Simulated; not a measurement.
C+, 5 electrons, occupied as [He] 2s2 2p1.

Calculated with a radial shooting solver on a logarithmic mesh with Libxc functionals: non-relativistic Kohn-Sham, LDA (Slater exchange, Perdew-Wang correlation), spin-polarised, spherical densities, point nucleus; open shells are filled with parallel spins first.

Energy parts (hartree):
part                     energy
total                 -37.03599
kinetic                36.82981
electron-nucleus      -84.37293
Hartree                14.93147
exchange-correlation   -4.42435

Orbitals (lengths in bohr, moments of r in powers of bohr; <r^-3> diverges for s and p1/2; r(90%) holds 90 % of the orbital's charge):
[
 {"orbital": "1s up", "occ.": "1", "eigenvalue (hartree)": "-10.50437", "<r^2>": "0.1010", "<r^-3>": "-", "r(90%)": "0.490", "<1/r>": "5.600"},
 {"orbital": "1s down", "occ.": "1", "eigenvalue (hartree)": "-10.48124", "<r^2>": "0.1004", "<r^-3>": "-", "r(90%)": "0.489", "<1/r>": "5.610"},
 {"orbital": "2s up", "occ.": "1", "eigenvalue (hartree)": "-0.96599", "<r^2>": "2.540", "<r^-3>": "-", "r(90%)": "2.30", "<1/r>": "0.9912"},
 {"orbital": "2s down", "occ.": "1", "eigenvalue (hartree)": "-0.90401", "<r^2>": "2.645", "<r^-3>": "-", "r(90%)": "2.35", "<1/r>": "0.9710"},
 {"orbital": "2p up", "occ.": "1", "eigenvalue (hartree)": "-0.65496", "<r^2>": "2.736", "<r^-3>": "2.331", "r(90%)": "2.47", "<1/r>": "0.8903"},
 {"orbital": "2p down", "occ.": "0", "eigenvalue (hartree)": "-0.59292", "<r^2>": "2.957", "<r^-3>": "2.204", "r(90%)": "2.58", "<1/r>": "0.8656"},
 {"orbital": "3s up", "occ.": "0", "eigenvalue (hartree)": "-0.18325", "<r^2>": "24.85", "<r^-3>": "-", "r(90%)": "6.95", "<1/r>": "0.3004"},
 {"orbital": "3s down", "occ.": "0", "eigenvalue (hartree)": "-0.17452", "<r^2>": "26.62", "<r^-3>": "-", "r(90%)": "7.19", "<1/r>": "0.2894"},
 {"orbital": "3p up", "occ.": "0", "eigenvalue (hartree)": "-0.12658", "<r^2>": "35.43", "<r^-3>": "0.2769", "r(90%)": "8.41", "<1/r>": "0.2514"},
 {"orbital": "3p down", "occ.": "0", "eigenvalue (hartree)": "-0.11993", "<r^2>": "38.88", "<r^-3>": "0.2564", "r(90%)": "8.81", "<1/r>": "0.2405"}
]

The highest occupied level is 2p up at -17.822 eV. The spin density at the nucleus is -0.0178 e/bohr^3 (1s -0.1839, 2s 0.1661), a Fermi contact field of -0.933 T. The density falls to 0.001 e/bohr^3 at r = 3.18 bohr. Virial ratio -V/T = 2.00560.

The calculation behind this took 0.08 s (wall time) on one thread (processor not recorded).
